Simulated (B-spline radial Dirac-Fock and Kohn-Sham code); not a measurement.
## How the binding energies of Pa³⁺ add up

System: Pa³⁺, [Rn] 5f2, inside a Watson sphere of charge -3 and radius 3 Å (a model of the Madelung potential; inside it an electron's potential energy is raised by 14.4 eV); nuclear rms radius 5.6995 fm (A = 231).

Input of the calculation (task.json; shells as n, l, electrons):

```json
{"items": [{
  "Z": 91,
  "q": 3,
  "cfg": [[1, 0, 2], [2, 0, 2], [2, 1, 6], [3, 0, 2], [3, 1, 6], [3, 2, 10], [4, 0, 2], [4, 1, 6], [4, 2, 10], [4, 3, 14], [5, 0, 2], [5, 1, 6], [5, 2, 10], [5, 3, 2], [6, 0, 2], [6, 1, 6]],
  "A": 231,
  "rrms": 5.6995,
  "watson": [-3, 3.0],
  "do": ["binding"]
}]}
```

Launch: `python xray_run.py task.json out`

Method: multi-electron Dirac-Fock with separately optimised hole states, Breit and Lamb-shift corrections added in first order. Computed with a radial finite-basis atomic code. The model has no electron correlation. Energies are counted from the vacuum level.

All terms are in eV, carry their sign (relaxation lowers the binding energy) and add up to the binding energy; ⟨r⟩ is the mean radius of the orbital in the initial state.

```csv
subshell,−ε (Koopmans),relaxation,Breit,self-energy,vacuum polarisation,binding energy,⟨r⟩ (bohr)
K (1s),113419.3,-102.94,-461.90,-326.49,80.28,112608.2,0.014
L1 (2s),21287.5,-61.39,-56.88,-52.93,12.52,21128.8,0.057
L2 (2p1/2),20492.0,-67.14,-94.14,-4.31,1.39,20327.8,0.047
L3 (2p3/2),16862.3,-61.27,-50.72,-4.80,-0.38,16745.1,0.057
M1 (3s),5441.8,-34.43,-11.12,-12.43,2.92,5386.7,0.149
M2 (3p1/2),5081.4,-35.99,-18.86,-1.32,0.36,5025.6,0.141
M3 (3p3/2),4238.8,-32.76,-9.42,-1.26,-0.12,4195.2,0.159
M4 (3d3/2),3668.9,-36.43,-8.21,0.81,-0.13,3624.9,0.137
M5 (3d5/2),3498.3,-35.36,-5.37,0.38,-0.12,3457.8,0.143
N1 (4s),1426.8,-15.51,-2.47,-3.28,0.78,1406.3,0.326
N2 (4p1/2),1263.9,-15.65,-4.33,-0.27,0.09,1243.7,0.324
N3 (4p3/2),1042.7,-13.95,-1.82,-0.26,-0.04,1026.6,0.359
N4 (4d3/2),781.5,-14.20,-1.29,0.25,-0.04,766.2,0.357
N5 (4d5/2),740.4,-13.69,-0.62,0.14,-0.04,726.2,0.367
N6 (4f5/2),396.3,-14.42,0.08,0.22,-0.03,382.1,0.359
N7 (4f7/2),385.8,-14.15,0.37,0.18,-0.03,372.2,0.364
O1 (5s),334.0,-5.81,-0.49,-0.78,0.19,327.1,0.687
O2 (5p1/2),268.9,-5.53,-0.86,-0.03,0.02,262.5,0.716
O3 (5p3/2),217.7,-4.76,-0.28,-0.03,-0.01,212.6,0.791
O4 (5d3/2),119.0,-4.05,-0.11,0.07,-0.01,114.9,0.893
O5 (5d5/2),111.2,-3.83,0.01,0.05,-0.01,107.4,0.921
"O6,7 (5f)",15.13,-1.47,0.10,0.03,-0.01,13.79,1.484
P1 (6s),63.07,-1.05,-0.09,-0.16,0.04,61.81,1.531
P2 (6p1/2),42.10,-0.91,-0.14,0.00,0.00,41.04,1.686
P3 (6p3/2),32.87,-0.65,-0.03,0.00,0.00,32.18,1.888
```

For the deepest level, K (1s), the Breit terms make up -0.410 % of the binding energy, QED -0.219 % and orbital relaxation -0.091 %.

Spin-orbit splittings: 2p 3582.6 eV, 3p 830.4 eV, 3d 167.1 eV, 4p 217.1 eV, 4d 40.03 eV, 4f 9.94 eV, 5p 49.91 eV, 5d 7.42 eV.
